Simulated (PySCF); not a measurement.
Compound: OsCp(CO)2(SiH3), C7H8O2OsSi (singlet state).
SMILES: `[O+]#[C-]->[Os+]1234([SiH3])(<-[C-]#[O+])<-[cH]5[cH]->1[cH]->2[cH-]->3[cH]->45`

Method used: PySCF, TDDFT CAM-B3LYP/def2-SVPD, vertical, gas phase, core orbitals frozen in the response, def2 core potentials past Kr. Isolated species at its PBE0-D3(BJ)/def2-SVP geometry, gas phase. Spin–orbit coupling is left out.

```csv
state,λ (nm),E (eV),f,"main configurations (H = HOMO, L = LUMO)"
S1,274.4,4.52,0.0000,H→L (89%)
S2,253.8,4.88,0.0007,"H-1→L (72%), H→L+1 (9%)"
S3,239.7,5.17,0.056,H→L+1 (68%)
S4,235.4,5.27,0.0053,H-1→L+1 (76%)
S5,225.6,5.50,0.0006,"H→L+2 (39%), H-2→L (32%), H-3→L (10%)"
S6,223.6,5.54,0.0011,"H→L+3 (41%), H→L+4 (14%), H→L+5 (10%)"
S7,217.5,5.70,0.0003,"H→L+6 (44%), H-1→L+3 (16%)"
S8,211.1,5.87,0.0059,"H-2→L+1 (47%), H→L+3 (21%)"
S9,208.4,5.95,0.018,"H-2→L (36%), H→L+2 (30%)"
S10,205.4,6.03,0.0061,"H-1→L+3 (33%), H→L+6 (14%), H-3→L (12%)"
```

Triplets (Tamm–Dancoff): T1 4.29 eV, H→L (85%); T2 4.47 eV, H→L+1 (58%), H-1→L (14%); T3 4.57 eV, H-1→L (63%), H→L+3 (12%); T4 4.72 eV, H-1→L+1 (37%), H→L+2 (33%).

The lowest singlet comes at 274 nm (436 kJ/mol) in the ultraviolet; it is dark (f under 0.0005); its leading configuration is HOMO→LUMO (89%). The strongest level in the table is S3 at 5.17 eV (240 nm, f = 0.056). For S1 the Löwdin share of osmium is 32% in HOMO and 21% in LUMO. Orbital energies (eV): HOMO-3 -9.48, HOMO-2 -9.24, HOMO-1 -8.55, HOMO -8.04, LUMO 0.18, LUMO+1 0.55, LUMO+2 0.89. Weighted by f, the mean energy of these states is 5.43 eV. No computed singlet lies in the visible range (380 to 750 nm); the lowest, at 274 nm, stands 1.26 eV above its violet end (3.26 eV). Singlets were solved by full linear response, triplets in the Tamm–Dancoff approximation.

The run took 4.1 min of wall time (grids of density and orbitals included) on Arm Neoverse V1, one thread (shared host), and the process peaked at 1.9 GiB of memory.
